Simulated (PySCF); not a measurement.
## Computed vibrations of [OsO2(CN)2]2+

[OsO2(CN)2]2+ (singlet). PySCF 2.14.0, RKS BP86, Os def2-SVP with ECP60, O def2-SVP, C def2-SVP, N def2-SVP; non-relativistic Hamiltonian with scalar-relativistic core potentials where named; density fitting; no spin-orbit coupling. Central differences of gradients.

```xyz
7

Os    0.0000    0.0000    0.1830
O     0.9884    0.9884    1.1268
O    -0.9884   -0.9884    1.1268
C     1.1240   -1.1240   -0.9517
N     1.7774   -1.7774   -1.7255
C    -1.1240    1.1240   -0.9517
N    -1.7774    1.7774   -1.7255
```

Run from Python with OMP_NUM_THREADS=2. Where DIIS fails, smearing, a level shift and second-order steps follow.
It took 2 min on 2 threads of Arm Neoverse V2, on a shared host.

**Question.** What are the harmonic wavenumbers and infrared intensities?

**Answer.** Modes are labelled in C2v; negative numbers are unstable modes, those under 60 cm⁻¹ near the noise; a finer grid moves soft modes by up to 10 cm⁻¹.
```
cm⁻¹  km/mol  symmetry
  79     0.2        a1
 118     0.0        b2
 144     0.0        a2
 168     4.3        b1
 286     0.4        b1
 302     1.3        a1
 330     0.9        b2
 334     1.2        a1
 340     0.0        a2
 496     0.0        a1
 513     0.2        b1
 973    10.1        b2
 994     9.9        a1
1993   727.5        b1
2028   252.4        a1
```

**Question.** Is this a minimum?

**Answer.** Yes. Ideal gas at 298.15 K and 1 bar: S = 377.8 J/(mol K), Cp = 113.5 J/(mol K), H − H(0 K) = 23.7 kJ/mol (rigid rotor, harmonic modes, spin degeneracy alone).
